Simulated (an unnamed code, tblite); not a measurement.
Forces on Ru(C5H4COMe)2 (C14H14O2Ru) at its PBE-D4/def2-SVP geometry. Total charge 0; singlet.

In the def2 sets Ru takes a core potential; there is no spin–orbit coupling. The xTB rows come from tblite. Single mean-field runs in def2-TZVP are fitted with def2-universal-jkfit.

GFN2-xTB (tblite), largest force 1.00 eV/Å:

```xyz
31
positions Å, forces eV/Å
Ru    0.014    0.005   -0.012   -0.016   -0.006    0.016
C     0.475    1.385    1.590    0.151    0.010    0.068
C     1.125    0.890    2.837   -0.609    0.064    0.273
C     2.643    0.848    2.851    0.349    0.082   -0.148
O     0.453    0.536    3.800    0.613    0.276   -0.738
C    -0.957    1.379    1.372    0.147    0.049   -0.437
C    -1.201    1.828    0.032    0.258   -0.125    0.214
C     0.069    2.114   -0.592   -0.034   -0.191    0.350
C     1.109    1.839    0.364   -0.319   -0.111   -0.087
H     2.988    0.394    3.797   -0.175    0.242   -0.526
H     3.028    0.265    1.989   -0.265    0.264    0.526
H     3.059    1.873    2.763   -0.317   -0.572    0.111
H    -1.698    1.081    2.122    0.300    0.327   -0.290
H    -2.186    1.925   -0.442    0.433    0.155    0.277
H     0.216    2.491   -1.611   -0.075    0.047    0.514
H     2.184    1.979    0.203   -0.471    0.167    0.125
C    -0.946   -1.545   -1.179   -0.050    0.023   -0.158
C    -2.244   -1.273   -1.858   -0.269   -0.358    0.497
C    -2.178   -0.691   -3.259    0.190    0.101   -0.324
O    -3.310   -1.512   -1.300    0.824    0.213   -0.521
C    -0.834   -1.991    0.195    0.433    0.149   -0.071
C     0.560   -2.046    0.529   -0.229    0.135   -0.240
C     1.322   -1.637   -0.626   -0.397    0.043    0.027
C     0.399   -1.323   -1.683    0.021    0.009    0.348
H    -3.201   -0.470   -3.613    0.566   -0.108    0.184
H    -1.566    0.234   -3.271   -0.410   -0.495    0.065
H    -1.696   -1.410   -3.954   -0.332    0.351    0.455
H    -1.685   -2.237    0.840    0.408   -0.085   -0.329
H     0.974   -2.338    1.503   -0.174   -0.067   -0.504
H     2.416   -1.589   -0.692   -0.466   -0.232   -0.041
H     0.666   -1.003   -2.697   -0.085   -0.357    0.362
```

PBE-D4/def2-TZVP (unnamed code), largest force 0.35 eV/Å:

```
Ru 0.033 0.011 -0.026
C -0.059 -0.031 0.027
C -0.025 0.044 -0.159
C 0.177 -0.025 0.036
O 0.088 0.051 -0.065
C -0.057 0.006 0.011
C -0.060 0.018 -0.004
C 0.018 0.042 -0.044
C 0.046 0.030 -0.024
H -0.083 0.122 -0.255
H -0.100 0.144 0.216
H -0.114 -0.250 0.034
H 0.228 0.084 -0.253
H 0.309 -0.043 0.144
H -0.044 -0.131 0.315
H -0.333 -0.061 0.043
C -0.041 -0.005 0.059
C 0.162 0.008 0.041
C -0.032 0.073 -0.164
O 0.084 0.005 -0.087
C -0.011 -0.030 0.049
C 0.006 -0.037 0.051
C 0.057 -0.016 -0.023
C 0.036 -0.002 -0.048
H 0.277 -0.056 0.087
H -0.155 -0.232 0.008
H -0.129 0.167 0.178
H 0.280 0.090 -0.191
H -0.130 0.104 -0.301
H -0.343 -0.001 0.024
H -0.083 -0.082 0.320
```

r2SCAN-D4/def2-TZVP (unnamed code), largest force 0.83 eV/Å:

```
Ru 0.029 0.009 -0.023
C -0.133 -0.028 -0.064
C -0.297 -0.097 0.193
C 0.248 -0.033 0.062
O 0.468 0.256 -0.631
C -0.015 0.007 -0.040
C 0.009 -0.008 0.040
C 0.017 0.005 0.036
C -0.013 0.006 -0.028
H -0.166 0.220 -0.458
H -0.194 0.264 0.381
H -0.216 -0.456 0.044
H 0.389 0.139 -0.422
H 0.523 -0.070 0.244
H -0.074 -0.221 0.537
H -0.561 -0.098 0.073
C 0.041 -0.005 0.143
C -0.234 -0.078 0.274
C -0.054 0.097 -0.233
O 0.709 0.144 -0.400
C 0.038 0.001 0.019
C -0.039 -0.003 -0.014
C -0.031 -0.009 -0.024
C 0.027 -0.002 0.015
H 0.495 -0.106 0.170
H -0.270 -0.424 0.026
H -0.221 0.307 0.337
H 0.467 0.153 -0.327
H -0.220 0.174 -0.510
H -0.584 -0.004 0.039
H -0.139 -0.141 0.539
```

Wall-clock times with 31 atoms in the input: PBE-D4/def2-TZVP single point in the unnamed code, 4.7 s on one NVIDIA H100 GPU, with 2 threads; r2SCAN-D4/def2-TZVP single point in the unnamed code, 7 s on one NVIDIA H100 GPU, with 2 threads. They ran on 2 threads of AMD EPYC 7R13, plus one NVIDIA H100 GPU. The hosts and some GPUs were shared, and the unnamed code was a development build.
